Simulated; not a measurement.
Reactions of C₄H₄F₂, SMILES `C=C(F)C=CF`.

Gas-phase electronic energies from the program, PBE0-D4/def2-TZVP geometries. CBS: MP2 limit from def2 TZ/QZ plus the TZ coupled-cluster correction, frozen cores. This one scheme is used for every species. Double bonds are as drawn, so ΔE can hold a change between cis and trans. DFT in def2-TZVPP. B3LYP here is the variant with VWN-RPA as its local correlation; programs differ in this. Elements past krypton have def2 core potentials. For I outer-core shells are correlated without core-valence functions, which leaves a few kJ/mol of doubt a bond. One conformer a species, not always the lowest.

```tsv
reaction	revPBE-D4 (kJ/mol)	B3LYP-D4 (kJ/mol)	CCSD(T)/CBS(def2) (kJ/mol)
`C=C(F)/C=C/F` + H₂ → `C=CF` + `C=CF`	-9	-21	-26
`C=C(F)/C=C/F` + NH₃ → `N/C=C\F` + `C=CF`	47	45	49
`C=C(F)/C=C/F` + HI → `C=C(F)I` + `C=CF`	49	52	46
`C=C(F)/C=C/F` + CH₃NH₂ → `C=C(F)NC` + `C=CF`	12	11	14
```

Largest T1 diagnostic: 0.012, for `C=C(F)/C=C/F`.

Wall times of runs on species here: PBE0-D4/def2-TZVP vibrational analysis (9 runs), 0.15 s to 2 min each. They ran on 2 to 4 threads of various AMD EPYC and Arm Neoverse processors (where recorded). Some shared hosts; development build.
